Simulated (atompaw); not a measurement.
# Ag (Z = 47): PAW (atompaw) pseudisation with PBE, scalar-relativistic reference atom.

```
Element                 : Ag (Z = 47)
Generator               : atompaw 4.2.0.5
Type                    : PAW
Functional              : PBE
Relativity              : scalar-relativistic
Frozen core             : [Ar] 3d10 4s2
Valence charge          : 17
Reference configuration : 4p6 4d10 5s1 5p0
Partial waves           : 5s (bound): rc 1.70 bohr; 5s channel at 0.3 Ry: rc 1.70 bohr; 4p (bound): rc 1.65 bohr; 5p (bound, empty): rc 1.70 bohr; 4d (bound): rc 1.70 bohr; 4d channel at 1.15 Ry: rc 1.70 bohr
Local potential         : ultrasoft scheme with l = 3 at 0.5 Ry, radius 1.65 bohr
Core correction         : smooth core density matched at 1.05 bohr
Augmentation charge     : besselshape compensation charge, radius 1.35 bohr; PAW radius 1.70 bohr; waves and projectors: custom rrkj vanderbiltortho
```

All-electron outer shells of the reference configuration (PBE, scalar-relativistic, ld1.x):

```csv
shell,level (eV),outermost node (bohr),outermost maximum (bohr)
3d,-358.48,–,0.27
4s,-95.05,0.44,0.82
4p,-58.57,0.44,0.87
4d,-7.44,0.43,1.04
5s,-4.40,1.11,2.49
5p,-0.74,1.25,3.86
```

Question: Does the generator finish with these settings?

Answer: No. atompaw 4.2.0.5 stopped with "atompaw: The overlap operator has at least one negative eigenvalue!": the overlap operator built from these waves and projectors is not positive definite.

The atompaw run behind this lasted 4.2 s of wall time on one thread (processor not recorded).
